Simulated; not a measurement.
C3H8OSi, SMILES `C[Si]1(C)CO1` at its PBE0-D4/def2-TZVP geometry, where that method's forces vanish. Total charge 0; spin multiplicity 1.

```xyz
13

C     0.5279   -0.2044   -1.6948
Si   -0.0174    0.1516    0.0421
C     0.6816   -1.0188    1.3000
C    -1.4679    1.1680    0.3930
O    -0.1089    1.7519    0.4820
H     0.2331   -1.2117   -2.0003
H     1.6163   -0.1379   -1.7780
H     0.0861    0.5128   -2.3884
H     0.3908   -2.0497    1.0815
H     0.3270   -0.7617    2.2994
H     1.7744   -0.9757    1.3009
H    -1.9765    1.1500    1.3558
H    -2.0664    1.6257   -0.3932
```

What forces (eV/Å) does B3LYP-D4/def2-TZVPP give on these atoms? (An estimate is asked.)

The calculation gave: 
```
C1   0.027 -0.025 -0.098
Si2  0.033 -0.062 -0.019
C3   0.036 -0.070  0.068
C4  -0.451 -0.060  0.007
O5   0.314  0.230  0.046
H6   0.023  0.047 -0.005
H7  -0.049 -0.006 -0.013
H8   0.030 -0.044  0.021
H9   0.025  0.039  0.026
H10  0.027 -0.026 -0.043
H11 -0.047 -0.013  0.013
H12  0.013  0.014 -0.069
H13  0.020 -0.023  0.065
```

B3LYP here is the variant with VWN-RPA as its local correlation; programs differ in this.

Wall-clock times of runs on this molecule (13 atoms): PBE0-D4/def2-TZVPP single point, 5.5 s; B3LYP-D4/def2-TZVPP single point, 8.5 s; PBE0-D4/def2-TZVP relaxation, 59 s; PBE0-D4/def2-TZVP vibrational analysis, 5.2 min. They ran on 4 threads of Arm Neoverse N1. The hosts were shared, so the times are rough. The program was a development build.
